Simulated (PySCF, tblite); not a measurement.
Rigid-rotor lines calculated for a species of formula C8H16N2 (commonest isotopes; PBE0/pcSseg-1 in PySCF (dipole) on a GFN2-xTB geometry, gas phase), labelled J(Ka,Kc):

```
     transition     MHz
2(1,2) ← 1(1,1)  3144.8
1(0,1) ← 0(0,0)  1629.3
2(0,2) ← 1(0,1)  3254.1
2(1,1) ← 1(1,0)  3372.3
1(1,1) ← 0(0,0)  3787.7
```

(1) Find the rotational constants.

(2) What moments of inertia, asymmetry and inertial defect follow?

(3) Which dipole components do these lines need?

(4) Predict further lines from these constants: 1(1,0) ← 1(0,1); 2(2,1) ← 2(1,2); 2(1,1) ← 1(0,1); 2(1,2) ← 1(0,1); 2(1,1) ← 2(1,2); 2(2,0) ← 1(1,0); 1(1,1) ← 1(0,1); 2(0,2) ← 1(1,1); 2(1,1) ← 2(0,2); 2(1,2) ← 2(0,2); 2(2,1) ← 1(1,1); 2(2,0) ← 1(1,1); 2(2,1) ← 2(1,1).

(5) Which structure gave them?

Results:

(1) 1(0,1) ← 0(0,0) is B + C, 2(1,1) ← 1(1,0) is 3B + C and 2(1,2) ← 1(1,1) is B + 3C, so B − C is half the difference of the last two, 113.8 MHz. 1(1,1) ← 0(0,0) is A + C. A = 3030.0, B = 871.5, C = 757.8 MHz.

(2) I = 505379 MHz·u·Å² over each constant: Ia = 166.79, Ib = 579.90, Ic = 666.94 u·Å²; κ = (2B − A − C)/(A − C) = -0.900 (asymmetric top); Δ = Ic − Ia − Ib = -79.75 u·Å².

(3) μa and μb (a-type: ΔKa even, ΔKc odd; b-type: both odd). The calculation gives |μa| = 1.38 D, |μb| = 0.64 D, |μc| = 0.53 D.

(4) 
```json
{"transition": "2(1,1) ← 2(1,2)", "MHz": "341", "type": "a", "branch": "Q"}
{"transition": "2(0,2) ← 1(1,1)", "MHz": "1096", "type": "b", "branch": "R"}
{"transition": "2(1,2) ← 2(0,2)", "MHz": "2049", "type": "c", "branch": "Q"}
{"transition": "1(1,1) ← 1(0,1)", "MHz": "2158", "type": "c", "branch": "Q"}
{"transition": "1(1,0) ← 1(0,1)", "MHz": "2272", "type": "b", "branch": "Q"}
{"transition": "2(1,1) ← 2(0,2)", "MHz": "2390", "type": "b", "branch": "Q"}
{"transition": "2(1,2) ← 1(0,1)", "MHz": "5303", "type": "b", "branch": "R"}
{"transition": "2(1,1) ← 1(0,1)", "MHz": "5644", "type": "c", "branch": "R"}
{"transition": "2(2,1) ← 2(1,1)", "MHz": "6475", "type": "c", "branch": "Q"}
{"transition": "2(2,1) ← 2(1,2)", "MHz": "6817", "type": "b", "branch": "Q"}
{"transition": "2(2,0) ← 1(1,0)", "MHz": "9852", "type": "c", "branch": "R"}
{"transition": "2(2,1) ← 1(1,1)", "MHz": "9961", "type": "c", "branch": "R"}
{"transition": "2(2,0) ← 1(1,1)", "MHz": "9966", "type": "b", "branch": "R"}
```

(5) `C1CCC(N2CCCN2)C1`, point group C1. Three constants can't fix a structure by themselves; this is the one that was computed:
```xyz
26
C8H16N2 angstrom
C      2.587   -0.449   -1.068
C      2.783    0.137    0.326
C      1.407    0.713    0.639
C      0.418   -0.319    0.081
N     -0.738    0.348   -0.511
C     -1.850   -0.560   -0.798
C     -2.745   -0.561    0.461
C     -2.216    0.653    1.255
N     -1.266    1.331    0.369
C      1.200   -1.094   -1.002
H      2.588    0.358   -1.801
H      3.363   -1.163   -1.341
H      3.031   -0.655    1.036
H      3.568    0.891    0.360
H      1.259    1.650    0.103
H      1.252    0.898    1.700
H      0.110   -1.010    0.882
H     -1.485   -1.551   -1.059
H     -2.398   -0.153   -1.654
H     -3.795   -0.445    0.199
H     -2.632   -1.483    1.029
H     -1.670    0.328    2.145
H     -3.003    1.339    1.566
H     -1.759    2.005   -0.214
H      0.687   -1.028   -1.961
H      1.283   -2.146   -0.728
```

The values belong to one conformer (point group C1) with, in the numbering `[CH2:1]1[CH2:2][CH2:3][CH:4]([N:5]2[CH2:6][CH2:7][CH2:8][NH:9]2)[CH2:10]1`, C3–C4–N5–C6 -167°, C10–C1–C2–C3 -41°, C1–C2–C3–C4 40°, C2–C3–C4–N5 -142°, C4–N5–C6–C7 91°. Its GFN2-xTB frequencies are all real (lowest 35 cm⁻¹). Constants of a rigid frame at the computed geometry: no zero-point averaging, no centrifugal distortion. A rigid rotor knows nothing of inversion at nitrogen, which can split or shift real lines. Quadrupole hyperfine structure (14N) is left out.

One of the runs behind this, the PBE0/pcSseg-1 NMR shielding run (26 atoms in its input), needed 3 min of wall time on one thread (processor not recorded).
